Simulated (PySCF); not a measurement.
NMR problem set

Equivalent nuclei averaged, non-relativistic Hamiltonian, one conformer, no solvent. Shieldings: GIAO PBE0/pcSseg-1; structure optimised with GFN2-xTB; PySCF 2.14.0 with density-fitted response routines.

Scale: TMS for 1H (σref 31.72), 13C (σref 186.93) (reference shieldings calculated alike). Splittings of carbon signals by F and P are missing where no couplings were computed. Where no couplings were computed, multiplicities follow the n + 1 count of equivalent neighbours, and m marks all less simple cases (inequivalent or close neighbours, rings, F or P nearby). Shifts are as computed. Against solution values, carbons near 30 ppm lie about +3 ppm off and those near 130 ppm about +5 ppm. Of 1211 compounds with measured shifts, 218 miss one by over three times the rms of a fit or turn the order of signals round; such compounds aren't used in these exercises.

(1) C4H8O3. 1H NMR (300 MHz, computed): δ 5.45 (s, 2H), 3.64 (s, 3H), 2.07 (s, 3H). 13C{1H} NMR (computed): δ 175.2, 97.9, 59.1, 23.0. Identify the compound.

(2) C6H5N3O. 1H NMR (400 MHz, computed): δ 8.30 (s, 1H), 7.62 (m, 2H), 6.69 (m, 2H). 13C{1H} NMR (computed): δ 175.3 (C), 162.8 (CH), 123.8 (CH), 120.3 (CH). Give a structure.

(3) C7H9FO. 1H NMR (600 MHz, computed): δ 2.22 (m, 2H), 2.14 (m, 2H), 1.91 (m, 2H), 1.65 (m, 2H), 1.40 (m, 1H). 13C{1H} NMR (computed): δ 215.0, 96.8, 37.6, 30.3, 26.1. Identify the compound.

Results:

(1) methoxymethyl acetate (SMILES COCOC(C)=O). Rings plus π bonds: 1 (no ring in the answer). 4 carbon signals for 4 carbons: no two carbons are equivalent. Carbon types of the structure: 1 × C, 1 × CH2, 2 × CH3, which accounts for all hydrogens. δC 175.2: ester carbonyl carbon; it is a carbonyl in resonance with an O or N lone pair, the region of acids, esters and amides. δC 97.9: sp3 carbon bearing two oxygens; 2 electronegative neighbours deshield it. δC 23.0: methyl carbon α to a carbonyl; α to the electron-withdrawing carbonyl group. δH 3.64: hydrogen on a methyl carbon bonded to O; its carbon carries O, hence the downfield position.

This is the structure that produced the data.

(2) SMILES c1ccn(-c2ncno2)c1. Rings plus π bonds: 6 (2 rings in the answer). 4 carbon signals for 6 carbons: some carbons are equivalent by symmetry or fast rotation. Carbon types of the structure: 1 × C, 5 × CH, which accounts for all hydrogens. δC 175.3: aromatic carbon bearing nitrogen; σ withdrawal by the attached heteroatom moves it downfield of the ring CH carbons. δC 162.8: aromatic CH between two ring heteroatoms. δC 123.8: aromatic CH next to a ring nitrogen. δC 120.3: aromatic CH.

The shifts were computed for this structure.

(3) SMILES O=C1[C@H]2CC[C@]1(F)CC2. The formula gives 3 degrees of unsaturation (2 rings in the answer). 5 carbon signals for 7 carbons: some carbons are equivalent by symmetry or fast rotation. Carbon types of the structure: 2 × C, 1 × CH, 4 × CH2, which accounts for all hydrogens. δC 215.0: ketone carbonyl carbon; the double bond to the heteroatom, with no lone-pair donor beside it, deshields it most. δC 96.8: fully substituted sp3 carbon bonded to F, α to a carbonyl; the inductive effect lowers its shielding. δC 37.6: sp3 CH α to a carbonyl; α to the electron-withdrawing carbonyl group. δC 30.3, 26.1: sp3 CH2 in a ring; a saturated carbon with 2 carbon neighbours and no heteroatom attached.

This is the structure that produced the data.

Cost: 3 timed runs behind this (PBE0/pcSseg-1 NMR shielding; inputs of 15 to 18 atoms) took 27 to 44 s of wall time each, on one thread of Arm Neoverse N1 (where recorded). Some hosts were shared, so the times are rough.
